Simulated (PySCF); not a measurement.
# Two-component Hartree-Fock for Po⁵⁷⁺ (polonium, charge +57)

Start: [Ar] 3d9; 3d3/2 filled at m_j = -3/2, -1/2, +1/2, +3/2; 3d5/2 filled at m_j = -3/2, -1/2, +1/2, +3/2, +5/2. Calculated with PySCF 2.14 in an uncontracted even-tempered set (15 s from 17 bohr⁻², ratio 2.8; 13 p from 22 bohr⁻², ratio 2.8; 8 d from 22 bohr⁻², ratio 2.8; 3 f from 80 bohr⁻², ratio 3): generalised Hartree-Fock with the X2C-1e Hamiltonian and a Gaussian nucleus; one run each with spin-orbit coupling (SO) switched off, then screened by Boettger's factors.

```
spinor shell  electrons  ε, spin-free (eV)  ε, screened SO (eV)  weight of nominal j (screened SO)  rms radius, screened SO (bohr)
       1s1/2          2           -97151.5             -97107.7                              1.000                          0.0175
       2s1/2          2           -20480.7             -20466.9                              1.000                          0.0704
       2p1/2          2           -18006.3             -19804.7                              1.000                          0.0594
       2p3/2          4           -18006.3             -17323.9                              1.000                          0.0678
       3s1/2          2            -7398.9              -7394.9                              1.000                           0.176
       3p1/2          2            -6673.3              -7109.7                              1.000                           0.168
       3d3/2          4            -5995.5              -6071.7                              0.999                           0.158
       3d5/2          5            -5995.5              -5942.6                              0.999                           0.162
```

(1) Where does 3p3/2 lie, and what is the 3p spin-orbit splitting (screened SO)?

```json
{"quantity": "E (hartree)", "spin-free": "-19422.07362", "screened SO": "-19466.81951"}
{"quantity": "M_J", "spin-free": "5/2", "screened SO": "5/2"}
{"quantity": "⟨J²⟩", "spin-free": "8.750", "screened SO": "8.750"}
{"quantity": "⟨L²⟩", "spin-free": "6.000", "screened SO": "6.109"}
{"quantity": "⟨S²⟩", "spin-free": "0.750", "screened SO": "0.859"}
```

Each row is a mean over spinors that exchange with the open shell spreads.

Breit and QED terms are absent; they matter most for the inner s and p1/2 levels.

Densities and radii are taken from the X2C orbitals without a picture-change correction, which distorts them close to the nucleus.

Without spin-orbit coupling the j labels of p, d and f shells carry no meaning; the spin-free column gives the mean over the occupied spinors of each nl shell.

Results:

(1) At -6503.8 eV, 605.87 eV above 3p1/2.

Of two timed runs behind this, the shorter took 4.6 s of wall time and the longer 5.3 s, on one thread of Arm Neoverse V1. The hosts were shared with other jobs, which can slow a run. Work shared with other runs, such as the integrals, isn't counted.
